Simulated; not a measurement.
## Nudged elastic band run: F4H3OSTa

input.yaml

```yaml
crystal:
  periodic: [false, false, false]
  atoms:
    - { symbol: Ta, position_ang: [0.15952, -0.009402, 0.145696] }
    - { symbol: O, position_ang: [1.847222, 0.733316, 0.493857] }
    - { symbol: H, position_ang: [2.709051, 0.871182, 0.887574] }
    - { symbol: F, position_ang: [-0.264879, 0.065129, 1.989829] }
    - { symbol: F, position_ang: [0.804791, -0.818979, -1.442347] }
    - { symbol: F, position_ang: [-0.718181, 1.48777, -0.519934] }
    - { symbol: F, position_ang: [-1.293846, -1.226804, 0.022111] }
    - { symbol: S, position_ang: [1.333564, -2.405691, 1.158791] }
    - { symbol: H, position_ang: [0.138943, -3.018556, 1.318927] }
    - { symbol: H, position_ang: [1.538214, -2.960963, -0.057003] }
basis:
  gaussian: { orbitals: def2-SVP }
hamiltonian:
  xc: pbe0
neb:
  order_check: false
  images: 5
  f_tol: 0.05
  max_iterations: 60
  final_atoms:
    - { symbol: Ta, position_ang: [-0.18566418, -0.60448913, 0.26631114] }
    - { symbol: O, position_ang: [2.02371146, -0.10159919, 0.26623612] }
    - { symbol: H, position_ang: [2.56904046, -0.48027958, 0.96899748] }
    - { symbol: F, position_ang: [-0.20556257, 0.33222919, 1.90468875] }
    - { symbol: F, position_ang: [0.20071615, -1.67202698, -1.23722322] }
    - { symbol: F, position_ang: [0.01739733, 1.0058734, -0.71446068] }
    - { symbol: F, position_ang: [-2.01908718, -0.88233685, 0.19595171] }
    - { symbol: S, position_ang: [0.69469582, -2.41596551, 1.64174329] }
    - { symbol: H, position_ang: [0.87624621, -3.27701965, 0.61601357] }
    - { symbol: H, position_ang: [2.28290551, 0.81261631, 0.08924283] }
  initial_path:
    images:
      - { positions_ang: [[0.15952, -0.009402, 0.145696], [1.847222, 0.733316, 0.493857], [2.709051, 0.871182, 0.887574], [-0.264879, 0.065129, 1.989829], [0.804791, -0.818979, -1.442347], [-0.718181, 1.48777, -0.519934], [-1.293846, -1.226804, 0.022111], [1.333564, -2.405691, 1.158791], [0.138943, -3.018556, 1.318927], [1.538214, -2.960963, -0.057003]] }
      - { positions_ang: [[0.11112103, -0.02380563, 0.0632548], [2.02292594, 0.50072598, 0.36159189], [2.6921926, 0.43831298, 0.90786957], [-0.22727933, 0.06959128, 1.93212233], [0.5967694, -0.60723321, -1.63488606], [-0.81174934, 1.5178032, -0.44694573], [-1.16067501, -1.40283173, -0.00662195], [1.16965437, -2.32575025, 1.2852973], [0.13422871, -3.11972586, 1.2820004], [1.72721065, -2.33008477, 0.25381845]] }
      - { positions_ang: [[0.06272207, -0.03820926, -0.0191864], [2.19862988, 0.26813597, 0.22932679], [2.6753342, 0.00544395, 0.92816514], [-0.18967966, 0.07405356, 1.87441566], [0.38874779, -0.39548741, -1.82742513], [-0.90531769, 1.5478364, -0.37395745], [-1.02750402, -1.57885945, -0.0353549], [1.00574473, -2.2458095, 1.4118036], [0.12951441, -3.22089572, 1.24507379], [1.91620729, -1.69920654, 0.56463991]] }
      - { positions_ang: [[0.0143231, -0.05261289, -0.1016276], [2.37433382, 0.03554595, 0.09706168], [2.6584758, -0.42742507, 0.94846071], [-0.15207999, 0.07851584, 1.81670899], [0.18072619, -0.18374162, -2.01996419], [-0.99888603, 1.5778696, -0.30096918], [-0.89433303, -1.75488718, -0.06408785], [0.8418351, -2.16586874, 1.5383099], [0.12480012, -3.32206558, 1.20814719], [2.10520394, -1.06832831, 0.87546136]] }
      - { positions_ang: [[-0.05233933, -0.23657164, 0.02101864], [2.2574597, -0.01016909, 0.15345316], [2.62866402, -0.44504324, 0.9553063], [-0.16990752, 0.16308696, 1.84603557], [0.18738951, -0.67983674, -1.75905053], [-0.66012491, 1.3872042, -0.43879968], [-1.26925108, -1.46403707, 0.022592], [0.79278867, -2.24923433, 1.5727877], [0.37528215, -3.30705027, 1.01076931], [2.1644378, -0.44134677, 0.61338852]] }
      - { positions_ang: [[-0.11900176, -0.42053039, 0.14366489], [2.14058558, -0.05588414, 0.20984464], [2.59885224, -0.46266141, 0.96215189], [-0.18773505, 0.24765807, 1.87536216], [0.19405283, -1.17593186, -1.49813688], [-0.32136379, 1.1965388, -0.57663018], [-1.64416913, -1.17318696, 0.10927186], [0.74374225, -2.33259992, 1.60726549], [0.62576418, -3.29203496, 0.81339144], [2.22367165, 0.18563477, 0.35131567]] }
      - { positions_ang: [[-0.18566418, -0.60448913, 0.26631114], [2.02371146, -0.10159919, 0.26623612], [2.56904046, -0.48027958, 0.96899748], [-0.20556257, 0.33222919, 1.90468875], [0.20071615, -1.67202698, -1.23722322], [0.01739733, 1.0058734, -0.71446068], [-2.01908718, -0.88233685, 0.19595171], [0.69469582, -2.41596551, 1.64174329], [0.87624621, -3.27701965, 0.61601357], [2.28290551, 0.81261631, 0.08924283]] }
```

Command:

```bash
$ dft run input.yaml --threads 4 --pin off --max-ram 5120MiB --backend cpu --events-out ev --progress --plain --runs-dir out
```

Output, in part (warnings, iteration lines, the closing report on the highest movable image, with atoms numbered from 0):

```
NEB end point (image 0): max|allowed force component| = 2.287e-2 eV/Å (the criterion of neb.relax_end_points is 1.000e-2)
NEB end point (image 6): max|allowed force component| = 2.700e-2 eV/Å (the criterion of neb.relax_end_points is 1.000e-2)
NEB iter   1: max|band force component| = 7.046e2 eV/Å  barrier→ = 111.9483 eV  barrier← = 111.9373 eV  Δτ_max = 0.2000 Å  (219 SCF iters)
NEB iter   2: max|band force component| = 4.462e2 eV/Å  barrier→ = 78.5372 eV  barrier← = 78.5263 eV  Δτ_max = 0.2000 Å  (183 SCF iters)
NEB iter   3: max|band force component| = 1.401e2 eV/Å  barrier→ = 26.6271 eV  barrier← = 26.6161 eV  Δτ_max = 0.1998 Å  (181 SCF iters)
NEB iter   4: max|band force component| = 8.730e1 eV/Å  barrier→ = 16.1457 eV  barrier← = 16.1347 eV  Δτ_max = 0.2000 Å  (171 SCF iters)
NEB iter   5: max|band force component| = 5.095e1 eV/Å  barrier→ = 8.7438 eV  barrier← = 8.7328 eV  Δτ_max = 0.2000 Å  (172 SCF iters)
NEB iter   6: max|band force component| = 2.643e1 eV/Å  barrier→ = 5.4691 eV  barrier← = 5.4581 eV  Δτ_max = 0.2000 Å  (177 SCF iters)
NEB iter   7: max|band force component| = 2.621e1 eV/Å  barrier→ = 5.5141 eV  barrier← = 5.5031 eV  Δτ_max = 0.1852 Å  (179 SCF iters)
NEB iter   8: max|band force component| = 3.882e0 eV/Å  barrier→ = 2.6686 eV  barrier← = 2.6576 eV  Δτ_max = 0.0959 Å  (168 SCF iters)
NEB iter   9: max|band force component| = 3.125e0 eV/Å  barrier→ = 1.7261 eV  barrier← = 1.7151 eV  Δτ_max = 0.0965 Å  (170 SCF iters)
NEB iter  10: max|band force component| = 3.080e0 eV/Å  barrier→ = 1.4959 eV  barrier← = 1.4849 eV  Δτ_max = 0.0957 Å  (170 SCF iters)
NEB iter  11: max|band force component| = 2.117e0 eV/Å  barrier→ = 1.3751 eV  barrier← = 1.3641 eV  Δτ_max = 0.1909 Å  (163 SCF iters)
NEB iter  12: max|band force component| = 1.174e1 eV/Å  barrier→ = 1.1499 eV  barrier← = 1.1389 eV  Δτ_max = 0.0967 Å  (177 SCF iters)
NEB iter  13: max|band force component| = 1.195e0 eV/Å  barrier→ = 1.0105 eV  barrier← = 0.9995 eV  Δτ_max = 0.1937 Å  (164 SCF iters)
NEB iter  14: max|band force component| = 7.107e-1 eV/Å  barrier→ = 1.0819 eV  barrier← = 1.0709 eV  Δτ_max = 0.1896 Å  (168 SCF iters)
NEB iter  15: max|band force component| = 2.337e0 eV/Å  barrier→ = 1.0425 eV  barrier← = 1.0315 eV  Δτ_max = 0.0965 Å  (169 SCF iters)
NEB iter  16: max|band force component| = 1.072e0 eV/Å  barrier→ = 0.9875 eV  barrier← = 0.9766 eV  Δτ_max = 0.1916 Å  (157 SCF iters)
NEB iter  17: max|band force component| = 1.238e0 eV/Å  barrier→ = 0.9368 eV  barrier← = 0.9259 eV  Δτ_max = 0.0957 Å  (169 SCF iters)
NEB iter  18: max|band force component| = 7.563e-1 eV/Å  barrier→ = 0.9558 eV  barrier← = 0.9448 eV  Δτ_max = 0.0952 Å  (159 SCF iters)
NEB iter  19: max|band force component| = 9.256e-1 eV/Å  barrier→ = 0.9260 eV  barrier← = 0.9150 eV  Δτ_max = 0.0974 Å  (159 SCF iters)
NEB iter  20: max|band force component| = 1.156e0 eV/Å  barrier→ = 0.9183 eV  barrier← = 0.9073 eV  Δτ_max = 0.1915 Å  (159 SCF iters)
NEB iter  21: max|band force component| = 1.300e0 eV/Å  barrier→ = 0.8839 eV  barrier← = 0.8729 eV  Δτ_max = 0.1893 Å  (163 SCF iters)
NEB iter  22: max|band force component| = 1.481e0 eV/Å  barrier→ = 0.7777 eV  barrier← = 0.7667 eV  Δτ_max = 0.1903 Å  (168 SCF iters)
NEB iter  23: max|band force component| = 1.286e0 eV/Å  barrier→ = 0.4862 eV  barrier← = 0.4753 eV  Δτ_max = 0.1931 Å  (165 SCF iters)
NEB iter  24: max|band force component| = 9.221e-1 eV/Å  barrier→ = 0.2863 eV  barrier← = 0.2753 eV  Δτ_max = 0.1899 Å  (162 SCF iters)
NEB iter  25: max|band force component| = 1.531e0 eV/Å  barrier→ = 0.2855 eV  barrier← = 0.2745 eV  Δτ_max = 0.0955 Å  (165 SCF iters)
NEB iter  26: max|band force component| = 6.454e-1 eV/Å  barrier→ = 0.2444 eV  barrier← = 0.2335 eV  CI = image 3  Δτ_max = 0.1899 Å  (167 SCF iters)
NEB iter  27: max|band force component| = 5.654e-1 eV/Å  barrier→ = 0.2581 eV  barrier← = 0.2472 eV  CI = image 3  Δτ_max = 0.1936 Å  (166 SCF iters)
NEB iter  28: max|band force component| = 7.005e-1 eV/Å  barrier→ = 0.3288 eV  barrier← = 0.3179 eV  CI = image 3  Δτ_max = 0.1867 Å  (170 SCF iters)
NEB iter  29: max|band force component| = 9.886e-1 eV/Å  barrier→ = 0.4414 eV  barrier← = 0.4305 eV  CI = image 3  Δτ_max = 0.1875 Å  (164 SCF iters)
NEB iter  30: max|band force component| = 1.247e0 eV/Å  barrier→ = 0.5256 eV  barrier← = 0.5146 eV  CI = image 3  Δτ_max = 0.1999 Å  (162 SCF iters)
NEB iter  31: max|band force component| = 8.888e-1 eV/Å  barrier→ = 0.8860 eV  barrier← = 0.8750 eV  CI = image 3  Δτ_max = 0.0995 Å  (163 SCF iters)
NEB iter  32: max|band force component| = 6.566e-1 eV/Å  barrier→ = 0.8542 eV  barrier← = 0.8432 eV  CI = image 3  Δτ_max = 0.1018 Å  (160 SCF iters)
NEB iter  33: max|band force component| = 3.296e-1 eV/Å  barrier→ = 0.7849 eV  barrier← = 0.7739 eV  CI = image 3  Δτ_max = 0.1001 Å  (158 SCF iters)
NEB iter  34: max|band force component| = 1.930e-1 eV/Å  barrier→ = 0.7504 eV  barrier← = 0.7394 eV  CI = image 3  Δτ_max = 0.0993 Å  (162 SCF iters)
NEB iter  35: max|band force component| = 2.062e-1 eV/Å  barrier→ = 0.7295 eV  barrier← = 0.7185 eV  CI = image 3  Δτ_max = 0.0504 Å  (153 SCF iters)
NEB iter  36: max|band force component| = 1.553e-1 eV/Å  barrier→ = 0.7214 eV  barrier← = 0.7104 eV  CI = image 3  Δτ_max = 0.0501 Å  (153 SCF iters)
NEB iter  37: max|band force component| = 9.511e-2 eV/Å  barrier→ = 0.7191 eV  barrier← = 0.7081 eV  CI = image 3  Δτ_max = 0.0498 Å  (153 SCF iters)
NEB iter  38: max|band force component| = 6.182e-2 eV/Å  barrier→ = 0.7179 eV  barrier← = 0.7069 eV  CI = image 3  Δτ_max = 0.0329 Å  (152 SCF iters)
NEB iter  39: max|band force component| = 4.067e-2 eV/Å  barrier→ = 0.7176 eV  barrier← = 0.7067 eV  CI = image 3  Δτ_max = 0.0000 Å  (308 SCF iters)
Total energy: -25328.86095729 eV, -930.8184716619 hartree
Atom 0 at    -0.118564    -0.263604     0.289746 Å, force    -0.014636    -0.017908     0.002732 eV/Å
Atom 1 at     1.915042    -0.046735     0.600173 Å, force    -0.006696    -0.010066    -0.032369 eV/Å
Atom 2 at     2.585927     0.291715    -0.006135 Å, force     0.007208     0.003348     0.017561 eV/Å
Atom 3 at    -0.367928     0.136336     2.104210 Å, force    -0.006850     0.012882     0.009976 eV/Å
Atom 4 at     0.307227    -1.138670    -1.329948 Å, force     0.004406    -0.001167     0.001210 eV/Å
Atom 5 at    -0.193172     1.457446    -0.416037 Å, force     0.002479     0.009975     0.006826 eV/Å
Atom 6 at    -1.871790    -0.882823     0.141767 Å, force     0.000861     0.004015    -0.005468 eV/Å
Atom 7 at     0.939121    -2.465601     1.374742 Å, force    -0.014078     0.002354     0.040351 eV/Å
Atom 8 at     1.144570    -3.097441     0.199096 Å, force     0.008756    -0.018891    -0.030817 eV/Å
Atom 9 at     1.913964    -1.273621     1.039886 Å, force     0.018550     0.015458    -0.010002 eV/Å
Dipole moment:     0.625128    -0.046553    -0.255334 e Å
```

The run converged. The profile has 2 maxima (images 3, 5) with wells between them (image 4): this band takes more than one step, which may be the mechanism or a detour left from its start path. A vibrational analysis at the climbing image gives one clearly imaginary mode, 998i cm⁻¹: a first-order saddle point. The orbitals stay closed-shell, which can raise the energy where a bond breaks towards radicals; this wasn't checked here.

Final band (atoms are numbered from 1 in the order of the input):

| image | path coordinate (Å) | energy (eV) | S8–H10 (Å) | O2–H10 (Å) |
| --- | --- | --- | --- | --- |
| 0 | 0.00 | 0.00 | 1.35 | 3.75 |
| 1 | 1.51 | 0.06 | 1.35 | 3.15 |
| 2 | 3.02 | 0.07 | 1.35 | 3.03 |
| 3 | 4.53 | 0.72 | 1.58 | 1.30 |
| 4 | 6.26 | 0.04 | 3.09 | 0.97 |
| 5 | 8.00 | 0.14 | 3.98 | 0.97 |
| 6 | 9.73 | 0.01 | 3.92 | 0.97 |

Run time: 11 min on 4 threads of Arm Neoverse V1, on a shared host, peak memory 0.42 GiB.
